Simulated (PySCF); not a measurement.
Telling isomers of C₇H₁₃OP apart by NMR

PySCF 2.14.0 with density-fitted response routines calculation with structure optimised with GFN2-xTB and GIAO PBE0/pcSseg-1 shieldings; one computed conformer, no solvent, relativity neglected, rapidly exchanging positions averaged.

δ = σ(ref) − σ, references computed at the same level: TMS for ¹H (σ = 31.72 ppm) and ¹³C (σ = 186.93 ppm). Splittings of carbon signals by F and P are missing where no couplings were computed. Where no couplings were computed, multiplicities follow the n + 1 count of equivalent neighbours, and m marks all less simple cases (inequivalent or close neighbours, rings, F or P nearby). Shifts are as computed. Against solution values, carbons near 30 ppm lie about +3 ppm off and those near 130 ppm about +5 ppm. Of 1211 compounds with measured shifts, 218 miss one by over three times the rms of a fit or turn the order of signals round; such compounds aren't used in these exercises.

(1) Tabulate the signals of `CC1=C[P@]1(=O)C(C)(C)C`, `C#C[P@@](C)(=O)C(C)(C)C`, `CCP1CCC(=O)CC1`, `C[C@@H]1CC[P@@]1(=O)C1CC1` and their relative energies.

(2) What is the quickest way to tell CC1=C[P@]1(=O)C(C)(C)C from CCP1CCC(=O)CC1?

(3) What is the quickest way to tell CCP1CCC(=O)CC1 from C[C@@H]1CC[P@@]1(=O)C1CC1?

(4) What is the quickest way to tell CC1=C[P@]1(=O)C(C)(C)C from C[C@@H]1CC[P@@]1(=O)C1CC1?

Answers

(1) 
| SMILES | carbon types | δC | δH | E rel. (kcal/mol) |
| --- | --- | --- | --- | --- |
| CC1=C[P@]1(=O)C(C)(C)C | 2×C 1×CH 4×CH3 | 181.3, 160.0, 42.0, 27.8, 19.9 | 8.73 (m, 1H), 2.49 (m, 3H), 1.22 (m, 9H) | 32.2 |
| C#C[P@@](C)(=O)C(C)(C)C | 2×C 1×CH 4×CH3 | 97.8, 85.7, 37.7, 24.3, 17.1 | 2.29 (m, 1H), 1.48 (m, 3H), 1.22 (m, 9H) | 30.6 |
| CCP1CCC(=O)CC1 | 1×C 5×CH2 1×CH3 | 214.7, 43.0, 34.5, 30.6, 12.6 | 2.52 (m, 4H), 1.80 (m, 4H), 1.44 (m, 2H), 1.20 (m, 3H) | 0.0 |
| C[C@@H]1CC[P@@]1(=O)C1CC1 | 2×CH 4×CH2 1×CH3 | 48.0, 36.5, 25.7, 15.3, 14.9, 2.5, 2.4 | 2.60 (m, 1H), 2.27 (m, 1H), 2.26 (m, 1H), 2.24 (m, 1H), 1.75 (m, 1H), 1.28 (m, 3H), 0.93 (m, 1H), 0.88 (m, 1H), 0.63 (m, 1H), 0.62 (m, 1H), 0.51 (m, 1H) | 14.7 |

Energies are electronic energies at PBE0/pcSseg-1 on these geometries, without zero-point or thermal terms, each for the one conformer computed, which needn't be the lowest.

(2) Both give the same number of carbon signals, but DEPT or the intensities differ. The first has an alkene CH at 160.0 ppm, the second an sp3 CH2 α to a carbonyl at 43.0 ppm. Their most deshielded carbons lie at 181.3 and 214.7 ppm. In the proton spectra the most deshielded non-exchanging signals are 8.73 (m, 1H) and 2.52 (m, 4H).

(3) Count the carbon signals: 5 against 7. The first has a ketone carbonyl carbon (C) at 214.7 ppm, the second an sp3 CH bonded to P at 48.0 ppm.

(4) Count the carbon signals: 5 against 7. The first has a fully substituted alkene carbon (C) at 181.3 ppm, the second an sp3 CH bonded to P at 48.0 ppm. In the proton spectra the most deshielded non-exchanging signals are 8.73 (m, 1H) and 2.60 (m, 1H).

Cost: 4 timed runs behind this (PBE0/pcSseg-1 NMR shielding; inputs of 22 atoms) took 42 s to 2.3 min of wall time each, on one thread of Intel Xeon 6975P-C (where recorded). Some hosts were shared with other jobs, which can slow a run.
